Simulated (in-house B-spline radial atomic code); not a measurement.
Response and correlation along the 28-electron series, closed shell [Ar] 3d10; the second-order energy is extrapolated in partial waves. Computed with a B-spline radial code for spherical atoms: relativistic RPA and second-order many-body perturbation theory on Dirac-Hartree-Fock.

For ions that NIST doesn't list, the configuration is carried over from the isoelectronic series.

```json
{"ion": "Db77+", "Z": "105", "dipole polarisability (bohr³)": "0.00036799", "quadrupole polarisability (bohr⁵)": "8.2437e-06", "ratio of RPA to uncoupled dipole": "0.98547", "second order correlation energy (Eh)": "-1.7585", "C6 of two such ions (Eh bohr⁶)": "2.1865e-05"}
{"ion": "Sg78+", "Z": "106", "dipole polarisability (bohr³)": "0.00035178", "quadrupole polarisability (bohr⁵)": "7.6809e-06", "ratio of RPA to uncoupled dipole": "0.98557", "second order correlation energy (Eh)": "-1.7652", "C6 of two such ions (Eh bohr⁶)": "2.0419e-05"}
{"ion": "Bh79+", "Z": "107", "dipole polarisability (bohr³)": "?", "quadrupole polarisability (bohr⁵)": "?", "ratio of RPA to uncoupled dipole": "?", "second order correlation energy (Eh)": "?", "C6 of two such ions (Eh bohr⁶)": "?"}
{"ion": "Hs80+", "Z": "108", "dipole polarisability (bohr³)": "0.00032202", "quadrupole polarisability (bohr⁵)": "6.6844e-06", "ratio of RPA to uncoupled dipole": "0.98575", "second order correlation energy (Eh)": "-1.7796", "C6 of two such ions (Eh bohr⁶)": "1.7853e-05"}
{"ion": "Mt81+", "Z": "109", "dipole polarisability (bohr³)": "0.00030836", "quadrupole polarisability (bohr⁵)": "6.2433e-06", "ratio of RPA to uncoupled dipole": "0.98583", "second order correlation energy (Eh)": "-1.7872", "C6 of two such ions (Eh bohr⁶)": "1.6714e-05"}
{"ion": "Ds82+", "Z": "110", "dipole polarisability (bohr³)": "0.00029545", "quadrupole polarisability (bohr⁵)": "5.836e-06", "ratio of RPA to uncoupled dipole": "0.98592", "second order correlation energy (Eh)": "-1.7952", "C6 of two such ions (Eh bohr⁶)": "1.5661e-05"}
{"ion": "Rg83+", "Z": "111", "dipole polarisability (bohr³)": "0.00028325", "quadrupole polarisability (bohr⁵)": "5.4598e-06", "ratio of RPA to uncoupled dipole": "0.98599", "second order correlation energy (Eh)": "-1.8037", "C6 of two such ions (Eh bohr⁶)": "1.4686e-05"}
{"ion": "Cn84+", "Z": "112", "dipole polarisability (bohr³)": "0.0002717", "quadrupole polarisability (bohr⁵)": "5.1119e-06", "ratio of RPA to uncoupled dipole": "0.98606", "second order correlation energy (Eh)": "-1.8126", "C6 of two such ions (Eh bohr⁶)": "1.3783e-05"}
{"ion": "Fl86+", "Z": "114", "dipole polarisability (bohr³)": "0.00025043", "quadrupole polarisability (bohr⁵)": "4.4919e-06", "ratio of RPA to uncoupled dipole": "0.98619", "second order correlation energy (Eh)": "-1.8317", "C6 of two such ions (Eh bohr⁶)": "1.217e-05"}
{"ion": "Mc87+", "Z": "115", "dipole polarisability (bohr³)": "?", "quadrupole polarisability (bohr⁵)": "?", "ratio of RPA to uncoupled dipole": "?", "second order correlation energy (Eh)": "?", "C6 of two such ions (Eh bohr⁶)": "?"}
{"ion": "Lv88+", "Z": "116", "dipole polarisability (bohr³)": "?", "quadrupole polarisability (bohr⁵)": "?", "ratio of RPA to uncoupled dipole": "?", "second order correlation energy (Eh)": "?", "C6 of two such ions (Eh bohr⁶)": "?"}
{"ion": "Ts89+", "Z": "117", "dipole polarisability (bohr³)": "0.00022258", "quadrupole polarisability (bohr⁵)": "3.7225e-06", "ratio of RPA to uncoupled dipole": "0.98635", "second order correlation energy (Eh)": "-1.8649", "C6 of two such ions (Eh bohr⁶)": "1.016e-05"}
{"ion": "Og90+", "Z": "118", "dipole polarisability (bohr³)": "0.00021425", "quadrupole polarisability (bohr⁵)": "3.5022e-06", "ratio of RPA to uncoupled dipole": "0.98639", "second order correlation energy (Eh)": "-1.8775", "C6 of two such ions (Eh bohr⁶)": "9.5828e-06"}
```

Task: Fill in the row of Bh79+.

Result: dipole polarisability (bohr³): 0.00033647; quadrupole polarisability (bohr⁵): 7.1624e-06; ratio of RPA to uncoupled dipole: 0.98566; second order correlation energy (Eh): -1.7723; C6 of two such ions (Eh bohr⁶): 1.9085e-05.

Task: Fill in the row of Mc87+.

Result: dipole polarisability (bohr³): 0.00024064; quadrupole polarisability (bohr⁵): 4.2159e-06; ratio of RPA to uncoupled dipole: 0.98625; second order correlation energy (Eh): -1.8423; C6 of two such ions (Eh bohr⁶): 1.145e-05.

Task: Fill in the row of Lv88+.

Result: dipole polarisability (bohr³): 0.00023136; quadrupole polarisability (bohr⁵): 3.9599e-06; ratio of RPA to uncoupled dipole: 0.98631; second order correlation energy (Eh): -1.8532; C6 of two such ions (Eh bohr⁶): 1.0781e-05.

Task: How fast does the dipole polarisability fall along the series?

Result: From 0.000368 to 0.0002143 bohr³; a fit of its logarithm against log Z from Z = 105 to 118 has slope -4.64.

Cost: 13 timed runs behind this needed 2 to 7 s of wall time each (median 3.2 s), on one thread (processor not recorded).
